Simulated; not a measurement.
Np, configuration [Rn] 5f4 6d1 7s2.

Calculated with a radial shooting solver on a logarithmic mesh with Libxc functionals: Dirac Kohn-Sham, XLYP, spin-unpolarised, spherical densities, finite nucleus; open shells are shared between the two j in proportion to 2j + 1; Fermi nuclear charge, rms radius 5.7436 fm.

Energy parts (Ry):
part                        energy
total                  -57725.3695
kinetic                 71005.1662
electron-nucleus      -149241.8705
Hartree                 21492.8550
exchange-correlation     -981.5202

Orbitals (lengths in bohr, moments of r in powers of bohr; r(90%) holds 90 % of the orbital's charge):
orbital     occ.  eigenvalue (Ry)  r(90%)      <r^2>       <r^4>  small-component weight
1s1/2          2        -8728.060  0.0249  0.0002542   1.853e-07                1.31e-01
2s1/2          2        -1636.978  0.0881   0.003736  0.00002500                3.08e-02
2p1/2          2        -1580.867  0.0762   0.002565  0.00001422                3.10e-02
2p3/2          4        -1283.936  0.0899   0.003728  0.00002734                2.61e-02
3s1/2          2        -414.7436   0.214    0.02417   0.0008883                1.06e-02
3p1/2          2        -388.8129   0.206    0.02167   0.0007504                1.06e-02
3p3/2          4        -320.2075   0.232    0.02778    0.001208                9.13e-03
3d3/2          4        -278.6249   0.207    0.02081   0.0007625                9.02e-03
3d5/2          6        -264.7835   0.214    0.02243   0.0008733                8.66e-03
4s1/2          2        -106.3870   0.451     0.1119     0.01794                3.86e-03
4p1/2          2        -94.58651   0.453     0.1113     0.01819                3.77e-03
4p3/2          4        -76.60219   0.505     0.1386     0.02801                3.21e-03
4d3/2          4        -57.67635   0.512     0.1377     0.02922                3.00e-03
4d5/2          6        -54.37875   0.527     0.1463     0.03291                2.86e-03
4f5/2          6        -29.49346   0.534     0.1392     0.03449                2.52e-03
4f7/2          8        -28.62605   0.542     0.1434     0.03653                2.47e-03
5s1/2          2        -23.79171   0.923     0.4778      0.3199                1.26e-03
5p1/2          2        -19.15818   0.966     0.5176      0.3822                1.16e-03
5p3/2          4        -14.83988    1.08     0.6449      0.5942                9.68e-04
5d3/2          4         -8.02071    1.23     0.8138       1.000                7.72e-04
5d5/2          6         -7.37795    1.27     0.8685       1.141                7.30e-04
5f5/2    1.71429         -0.32997    2.27      2.443       14.83                3.26e-04
5f7/2    2.28571         -0.25925    2.37      2.654       18.48                3.09e-04
6s1/2          2         -3.63100    2.05      2.317       7.724                3.07e-04
6p1/2          2         -2.28178    2.32      2.917       12.70                2.44e-04
6p3/2          4         -1.57705    2.69      3.888       22.96                1.84e-04
6d3/2        0.4         -0.18089    5.00      11.89       291.7                6.48e-05
6d5/2        0.6         -0.14336    5.46      14.01       416.4                5.56e-05
7s1/2          2         -0.30778    5.92      18.33       531.5                3.70e-05

The highest occupied level is 6d5/2 at -1.951 eV. Summed over all electrons, <r^2> = 104.0 bohr^2, which gives a Langevin (diamagnetic) susceptibility term of -82.4 x 10^-6 cm^3/mol.

Timing: the run behind this needed 0.24 s of wall time on one thread (processor not recorded).
